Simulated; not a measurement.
Reaction (redistribution): `CB[SiH2]Cl` + `C=[N][GaH][CH3]` → `C=N[SiH2]Cl` + `C[BH][GaH][CH3]`

Isolated molecules relaxed with PBE0-D4/def2-TZVP; ΔE leaves out vibrations. CCSD(T)/CBS is the MP2 limit (def2-TZVPP, def2-QZVPP) plus CCSD(T) − MP2 in def2-TZVPP, frozen cores. Functionals use def2-TZVPP. B3LYP here is the variant with VWN-RPA as its local correlation; programs differ in this. For Ga outer-core shells are correlated without core-valence functions, which leaves a few kJ/mol of doubt a bond. Scalar relativity is left out up to krypton. Each species was taken in one conformer, which may not be the lowest.

```csv
level,ΔE (kJ/mol),difference from CCSD(T)/CBS
PBE-D4,-14.6,6.6
r2SCAN-D4,-17.2,4.0
PBE0-D4,-18.0,3.2
B3LYP-D4,-19.1,2.1
ωB97X-V,-18.7,2.5
ωB97M-V,-24.1,-2.9
B2PLYP,-18.1,3.1
PBE,-13.7,7.5
r2SCAN,-17.1,4.1
PBE0,-17.3,3.9
B3LYP,-17.5,3.7
HF/def2-TZVPP,-22.3,-1.1
MP2/def2-TZVPP,-20.8,0.4
SCS-MP2/def2-TZVPP,-20.0,1.2
CCSD/def2-TZVPP,-19.3,1.9
CCSD(T)/def2-TZVPP,-18.2,3.0
HF/def2-QZVPP,-22.3,-1.1
MP2/def2-QZVPP,-22.5,-1.3
SCS-MP2/def2-QZVPP,-21.3,-0.1
HF/CBS(def2),-22.3,-1.1
MP2/CBS(def2),-23.7,-2.5
CCSD/CBS(def2),-22.2,-1.0
CCSD(T)/CBS,-21.2,0
```

Largest T1 diagnostic among the species: 0.015.

From PBE to PBE0 (25 % exact exchange), in def2-TZVPP and without D4, ΔE moves by −3.5 kJ/mol.

CCSD(T)/CBS has its own doubt, a few kJ/mol and more with outer-core shells, so smaller differences from it don't rank the levels.

Wall-clock times of runs on species here (8 to 12 atoms): PBE-D4/def2-TZVPP single point (4 runs), 2.1 to 3.9 s each on 2 to 4 threads; PBE0-D4/def2-TZVP vibrational analysis (2 runs), 2 to 3 min each on 2 threads. They ran on Arm Neoverse V1 or Arm Neoverse V2. The hosts were shared, so the times are rough. The program was a development build.
